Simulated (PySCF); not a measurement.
# How methods differ on the excitation energy of Rn

Rn [Rn] (1S) → Rn [Xe] 4f14 5d10 6s1 6p6 6d1 (3D), as a difference of total energies. Calculation: PySCF 2.14, in aug-cc-pVQZ-PP with one added diffuse shell each of s, p, d, f, g type with ECP60MDF (8s8p6d4f3g, 117 functions); a scalar-relativistic core potential. Correlated levels: valence: 5s2 5p6 5d10 frozen. The calculations carry no spin-orbit coupling.

```csv
method,excitation energy (cm⁻¹)
UHF,211480
LDA,195600
PBE,192750
PBE0,199310
r2SCAN,198130
wB97X-V,204700
revPBE,192230
M06,194750
MP2 (valence),190050
SCS-MP2 (valence),185970
```

The upper state lies above the first ionisation limit, where it may autoionise and the basis confines it.

The promoted electron is Rydberg-like, and one or two diffuse shells describe it only roughly, which tends to raise the upper state.
